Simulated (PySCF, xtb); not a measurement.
Ge(F)2(Me)(OH) (CH4F2GeO), SMILES [OH][Ge]([F])([F])[CH3].

GFN2-xTB in xtb at its own geometry gives an orbital gap of 7.74 eV and a dipole moment of 3.26 D.

Coordinates come from a r2SCAN-D4/def2-SVP optimisation. The structure was generated by enumeration, and PubChem lists no compound with its InChIKey, so it may never have been made. Other conformers were not sampled.

Question: What does PBE/def2-TZVP (PySCF) give? (Estimate from the structure and the level; the computed values follow.)

Answer: gap 6.88 eV (levels -7.89 and -1.00 eV), dipole 1.91 D.
